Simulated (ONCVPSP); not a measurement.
# How hard is this hydrogen ONCV potential?

hydrogen (H), optimised norm-conserving Vanderbilt (ONCV), made with ONCVPSP 4.0.1 (PBEsol, scalar-relativistic). Core none, reference 1s1. Waves: 1s: rc 1.35 bohr, ncon 4, nbas 7, qcut 4.1 1/bohr, 3 projectors, debl 1.9 Ha; p scattering state at 0.09 Ha: rc 1.30 bohr, ncon 4, nbas 8, qcut 7.2 1/bohr, local. Local part: the p channel. Core correction: none.

Question: For each optimised wave give the share of its norm inside rc, the residual kinetic energy above qcut (Ha) and the cutoffs (Ha) for errors of 10, 1, 0.1 and 0.01 mHa per electron.

Answer:

```json
{"wave": "1s", "norm inside rc": "0.456", "residual KE": "3.3e-03", "10 mHa": "6.0", "1 mHa": "16.0", "0.1 mHa": "57.7", "0.01 mHa": "69.8"}
{"wave": "s projector 2", "norm inside rc": "0.104", "residual KE": "7.2e-03", "10 mHa": "7.5", "1 mHa": "12.8", "0.1 mHa": "30.4", "0.01 mHa": "61.1"}
{"wave": "s projector 3", "norm inside rc": "0.092", "residual KE": "1.8e-02", "10 mHa": "9.7", "1 mHa": "15.8", "0.1 mHa": "28.9", "0.01 mHa": "68.9"}
{"wave": "p projector 1", "norm inside rc": "0.010", "residual KE": "3.3e-08", "10 mHa": "0.6", "1 mHa": "1.8", "0.1 mHa": "4.8", "0.01 mHa": "10.6"}
```

The occupied waves need 16 Ha and 58 Ha for 1 and 0.1 mHa.

Run time: the ONCVPSP run behind this took 1.4 s of wall time on one thread (processor not recorded).
